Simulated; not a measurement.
Values are calculated unless marked as measured or tabulated.
Ionisation ladder of indium, from In44+ to In48+. Each ion is in the ground configuration listed by NIST, and IE = E(next ion) - E(this ion), with E = 0 for the bare nucleus. Code: a radial shooting solver on a logarithmic mesh with Libxc functionals. Model: scalar-relativistic Kohn-Sham, PBEsol, spin-polarised, spherical densities, finite nucleus; open shells are filled with parallel spins first (spin-orbit coupling, left out, can overturn this in heavy ions); Fermi nuclear charge, rms radius 4.6156 fm.

In44+: configuration [He] 2s2 2p1; E (hartree) -3294.43988; IE, Delta-SCF (eV) 7285.4; <r> HOMO (bohr) 0.105; IE, NIST (eV) 7442; kind semi-emp.; error (eV) -156.6
In45+: configuration [He] 2s2; E (hartree) -3026.70604; IE, Delta-SCF (eV) 7757.8; <r> HOMO (bohr) 0.121; IE, NIST (eV) 7754; kind semi-emp.; error (eV) +3.8
In46+: configuration [He] 2s1; E (hartree) -2741.61056; IE, Delta-SCF (eV) 7961.1; <r> HOMO (bohr) 0.120; IE, NIST (eV) 7953.1; kind theory; error (eV) +7.9
In47+: configuration [He]; E (hartree) -2449.04669; IE, Delta-SCF (eV) 32886; <r> HOMO (bohr) 0.0295; IE, NIST (eV) 32837.6; kind theory; error (eV) +48.0
In48+: configuration 1s1; E (hartree) -1240.52487; IE, Delta-SCF (eV) 33756; <r> HOMO (bohr) 0.0293; IE, NIST (eV) 33750.4; kind theory; error (eV) +6.0

Reference values: NIST Atomic Spectra Database (exp. = measured, semi-emp. = semi-empirical, theory = theoretical value adopted there). The ionisation energy per charge of the ion left behind rises most, in proportion, at In47+ ([He]), from 169.38 to 685.12 eV. Open shells are spherical and high-spin; term and fine-structure splittings are not resolved. Spin-orbit splitting is averaged out at the scalar-relativistic level.

Cost: 5 timed runs behind this needed 0.03 to 0.06 s of wall time each (median 0.04 s), on one thread (processor not recorded).
